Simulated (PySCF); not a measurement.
Ligand series L-Au-X. All species are isolated molecules in the gas phase. One relaxed conformer stands for each flexible species; it need not be the lowest. Multiplicities are imposed; where one is given, others were not computed.

The HOMO–LUMO gap from two functionals at the same geometries (PBE-D3(BJ)/def2-SVP), both in PySCF: PBE-D3(BJ)/def2-TZVP and B3LYP-D3(BJ)/def2-TZVP. B3LYP has the VWN-RPA correlation part, as in Gaussian. 

```tsv
species	PBE-D3(BJ)/def2-TZVP (eV)
L = CO, X = H ([Au(CO)(H)])	3.63
L = CO, X = OH	3.36
L = H2O, X = Cl ([Au(H2O)(Cl)])	3.17
L = H2O, X = CH3 ([Au(H2O)(CH3)])	3.93
L = H2O, X = H ([Au(H2O)(H)])	3.99
L = H2O, X = OH ([Au(H2O)(OH)])	2.87
L = H2O, X = CN ([Au(H2O)(CN)])	4.20
L = CNH, X = CH3 ([Au(CNH)(CH3)])	3.79
L = CNH, X = H ([Au(CNH)(H)])	3.86
L = CNH, X = OH	3.48
```

### Question
What does B3LYP-D3(BJ)/def2-TZVP give for each?

### Answer

- L = CO, X = H ([Au(CO)(H)]): 5.17
- L = CO, X = OH: 5.08
- L = H2O, X = Cl ([Au(H2O)(Cl)]): 4.82
- L = H2O, X = CH3 ([Au(H2O)(CH3)]): 5.23
- L = H2O, X = H ([Au(H2O)(H)]): 5.34
- L = H2O, X = OH ([Au(H2O)(OH)]): 4.70
- L = H2O, X = CN ([Au(H2O)(CN)]): 5.75
- L = CNH, X = CH3 ([Au(CNH)(CH3)]): 5.25
- L = CNH, X = H ([Au(CNH)(H)]): 5.38
- L = CNH, X = OH: 5.21
Over these rows, drawn at random from the members with no instability flagged (it was tested for open shells, ions and some series alone), PBE minus B3LYP-D3(BJ): mean -1.57 eV, from -1.83 eV to -1.31 eV.
